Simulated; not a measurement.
Results of a calculation; reference values are marked as such.
Initial-state core-level shifts of the curium ion Cm2+ when its valence configuration changes from [Rn] 5f8. Code: a radial shooting solver on a logarithmic mesh with Libxc functionals. Model: Dirac Kohn-Sham, PBEsol, spin-unpolarised, spherical densities, finite nucleus; open shells are shared between the two j in proportion to 2j + 1; Fermi nuclear charge, rms radius 5.8153 fm. Shifts are changes of the shell-averaged eigenvalues in eV (positive: less bound); the change of the density at the nucleus, which sets a Mossbauer isomer shift, is in e/bohr^3, on a base of 8.658e+06.

\begin{tabular}{lrrrrr}
valence & 4s & 4d & 4f & 5s & density at nucleus \\ \hline
5f7 7p1 & -8.247 & -8.238 & -8.267 & -8.175 & +154.4 \\
5f7 7s1 & -6.829 & -6.821 & -6.851 & -6.758 & +466.0 \\
5f6 7p2 & -17.255 & -17.228 & -17.296 & -17.026 & +345.0 \\
5f7.5 6d0.5 & -2.538 & -2.533 & -2.549 & -2.509 & +60.7 \\
5f7 6d1 & -5.205 & -5.194 & -5.227 & -5.132 & +126.4 \\
5f6 6d2 & -10.876 & -10.847 & -10.922 & -10.668 & +271.3 \\
5f6 7s2 & -14.473 & -14.447 & -14.516 & -14.252 & +1033.3 \\
5f7 7s0.5 7p0.5 & -7.542 & -7.533 & -7.563 & -7.471 & +311.0 \\
5f6 6d1 7s1 & -12.636 & -12.609 & -12.681 & -12.424 & +638.2 \\
\end{tabular}

Run times: 10 timed runs behind this took 0.22 to 0.25 s of wall time each (median 0.23 s), on one thread (processor not recorded).
